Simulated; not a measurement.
Reaction (redistribution): `OBC(F)[SiH3]` + `CNB(C)Cl` → `CNB(C)[SiH3]` + `OBC(F)Cl`

Gas-phase electronic energies from the program, PBE0-D4/def2-TZVP geometries. CCSD(T)/CBS is the MP2 limit (def2-TZVPP, def2-QZVPP) plus CCSD(T) − MP2 in def2-TZVPP, frozen cores. Functionals use def2-TZVPP. Each species was taken in one conformer, which may not be the lowest.

`OBC(F)[SiH3]`:

Z-matrix (Å, degrees):
```
C
B 1 1.563
Si 1 1.906 2 111.9
F 1 1.403 2 111.8 3 -121.3
H 1 1.099 2 110.5 3 118.6
O 2 1.354 1 117.4 3 -66.5
H 2 1.200 1 121.2 3 111.7
H 3 1.485 1 108.8 2 65.7
H 3 1.486 1 110.0 2 -54.2
H 3 1.485 1 109.0 2 -174.1
H 6 0.959 2 113.5 1 178.3
```

`CNB(C)Cl`:

```xyz
12

C     1.411   -1.069    0.883
N     0.147   -0.532    0.439
B    -0.108    0.522   -0.430
C    -1.558    0.977   -0.808
Cl    1.272    1.401   -1.150
H     1.511   -0.999    1.970
H     1.519   -2.119    0.596
H     2.222   -0.504    0.428
H    -0.659   -1.001    0.823
H    -2.336    0.385   -0.319
H    -1.710    0.910   -1.889
H    -1.712    2.027   -0.543
```

`CNB(C)[SiH3]`:

Z-matrix (Å, degrees):
```
C
N 1 1.446
H 1 1.094 2 111.2
H 1 1.094 2 111.3 3 120.5
H 1 1.088 2 110.1 3 -119.7
B 2 1.394 1 129.2 3 120.7
H 2 1.008 1 112.8 3 -59.4
Si 6 2.028 2 116.1 1 179.9
C 6 1.574 2 123.7 1 -0.2
H 8 1.493 6 112.3 2 121.4
H 8 1.493 6 112.1 2 -118.9
H 8 1.496 6 111.7 2 1.1
H 9 1.096 6 109.9 2 -121.0
H 9 1.093 6 115.9 2 1.2
H 9 1.096 6 110.1 2 123.5
```

`OBC(F)Cl`:

Cartesian coordinates in Å:
```
O 1.402 0.977 0.233
B 0.679 0.127 -0.507
C -0.638 -0.517 0.108
F -0.745 -0.251 1.453
Cl -1.986 0.280 -0.751
H 1.042 1.097 1.121
H 1.021 -0.123 -1.622
H -0.774 -1.589 -0.034
```

```tsv
level	ΔE (kcal/mol)
PBE0-D4	33.6
r2SCAN	34.5
```

Q: What does CCSD(T)/CBS give? (An estimate is asked.)

A: The calculation gave: +35.1 kcal/mol. The listed levels differ from it by -1.5, -0.6 kcal/mol.

Largest T1 diagnostic among the species: 0.013.

From PBE to PBE0 (25 % exact exchange), in def2-TZVPP and without D4, ΔE moves by +2.2 kcal/mol. In def2-TZVPP, CCSD(T) changes the Hartree–Fock value by −4.3 kcal/mol (the triples alone add −0.9 kcal/mol) and MP2 changes it by −2.1 kcal/mol.

CCSD(T)/CBS has its own doubt, a few kJ/mol and more with outer-core shells, so smaller differences from it don't rank the levels.

Wall times of runs on species here (8 to 15 atoms): PBE0-D4/def2-TZVPP single point (4 runs), 2.4 to 4.2 s each; MP2/def2-QZVPP single point (4 runs), 19 to 39 s each; PBE0-D4/def2-TZVP relaxation (4 runs), 21 to 39 s each; CCSD(T)/def2-TZVPP single point (4 runs), 2.1 to 17 min each; PBE0-D4/def2-TZVP vibrational analysis (3 runs), 2.3 to 4.3 min each. They ran on 2 to 4 threads of Arm Neoverse V1 or Arm Neoverse V2 (where recorded). Some hosts were shared, and the program was a development build.
